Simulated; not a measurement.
The numbers below are computed, except where a source is named.
All-electron atom: the fermium ion Fm2+ in [Rn] 5f11.75 6f0.25 (fractional occupations, a model configuration). Level of theory: scalar-relativistic Kohn-Sham, BP86, spin-polarised, spherical densities, point nucleus; open shells are filled with parallel spins first (spin-orbit coupling, left out, can overturn this in heavy ions) (a radial shooting solver on a logarithmic mesh with Libxc functionals).

Unscreened Slater integrals over Kohn-Sham orbitals (hartree). They are taken over the spin-up orbitals. Empty in this configuration: 7s.

integral        value
F0(6f,6f)     0.12715
F2(6f,6f)    0.071933
F4(6f,6f)    0.048489
F6(6f,6f)    0.036052
F0(6f,5f)     0.15935
F2(6f,5f)   0.0098031
F4(6f,5f)   0.0025535
F6(6f,5f)   0.0014029
G0(6f,5f)   0.0019191
G2(6f,5f)   0.0018972
G4(6f,5f)   0.0014049
G6(6f,5f)   0.0010757
F0(6f,6p)     0.15834
F2(6f,6p)    0.016341
G2(6f,6p)   0.0013682
G4(6f,6p)   0.0011047
F0(6f,6s)     0.15893
G3(6f,6s)  0.00071670
F0(6f,7s)     0.15497
G3(6f,7s)    0.020310
F0(5f,5f)     0.83900
F2(5f,5f)     0.41257
F4(5f,5f)     0.26840
F6(5f,5f)     0.19677
F0(5f,6p)     0.64950
F2(5f,6p)     0.27988
G2(5f,6p)     0.17961
G4(5f,6p)     0.13243
F0(5f,6s)     0.76333
G3(5f,6s)     0.23427
F0(5f,7s)     0.36345
G3(5f,7s)    0.022243
F0(6p,6p)     0.57012
F2(6p,6p)     0.31128
F0(6p,6s)     0.62931
G1(6p,6s)     0.38011
F0(6p,7s)     0.34877
G1(6p,7s)    0.041520
F0(6s,6s)     0.72187
F0(6s,7s)     0.35888
G0(6s,7s)    0.015690
F0(7s,7s)     0.28769

Derived for the open shells (J is the average intra-shell exchange parameter used in DFT+U). 5f: F4/F2 = 0.651, F6/F2 = 0.477, J = (286 F2 + 195 F4 + 250 F6)/6435 = 0.03411 hartree. 6f: F4/F2 = 0.674, F6/F2 = 0.501, J = (286 F2 + 195 F4 + 250 F6)/6435 = 0.006067 hartree.

The run behind this took 0.45 s of wall time on one thread (processor not recorded).
